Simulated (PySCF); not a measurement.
Series: inverted singlet-triplet and singlet-fission chromophores. All species are isolated molecules in the gas phase. Each species was relaxed from one start; no search for lower structures was made at this level. Strings in code marks are SMILES.

Method: ωB97X-D3(BJ)/def2-SVP // PBE-D3(BJ)/def2-SVP (PySCF). Excitations are Tamm–Dancoff values on a coarser integration grid. The basis has no diffuse functions, so Rydberg states are missing or too high. Tamm–Dancoff calculations leave out double excitations, on which inverted singlet–triplet gaps rest, so the positive S1–T1 gaps here can't show whether a molecule is inverted.

```tsv
species	T1 excitation (TDA) (eV)	HOMO (eV)	S1 oscillator strength	HOMO–LUMO gap (eV)	S1–T1 gap (TDA) (eV)
pentalene `C1=CC2=CC=CC2=C1`	0.91	-7.82	0.000	6.99	0.97
azulene `c1ccc2cccc-2cc1`	2.06	-7.59	0.015	7.35	0.50
calicene `C1=CC(=C2C=C2)C=C1`	2.83	-7.79	0.043	8.87	1.60
sesquifulvalene `C1=CC=CC(=C2C=CC=C2)C=C1`	1.65	-7.42	0.015	6.97	1.25
```
